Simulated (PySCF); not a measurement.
Precursor series Ti F-CH3. All species are isolated molecules in the gas phase. One relaxed conformer stands for each flexible species; it need not be the lowest.

Level of theory: PBE-D3(BJ)/def2-TZVP // BP86-D3(BJ)/def2-SVP in PySCF 2.14.0. 

```tsv
species	coordination number	HOMO (eV)	charge on the central atom (Mulliken) (e)
0 of 4 F replaced by CH3 ([Ti(F)4])	4	-10.43	___
1 of 4 F replaced by CH3 ([Ti(F)3(CH3)])	4	-7.36	1.34
2 of 4 F replaced by CH3 ([Ti(F)2(CH3)2])	4	___	___
3 of 4 F replaced by CH3 ([Ti(F)(CH3)3])	4	-6.47	1.20
4 of 4 F replaced by CH3	4	-6.14	1.18
```

Task: What belongs in the gaps?

Result: 
- 0 of 4 F replaced by CH3 ([Ti(F)4]), charge on the central atom (Mulliken) (e): 1.48
- 2 of 4 F replaced by CH3 ([Ti(F)2(CH3)2]), HOMO (eV): -6.85
- 2 of 4 F replaced by CH3 ([Ti(F)2(CH3)2]), charge on the central atom (Mulliken) (e): 1.26
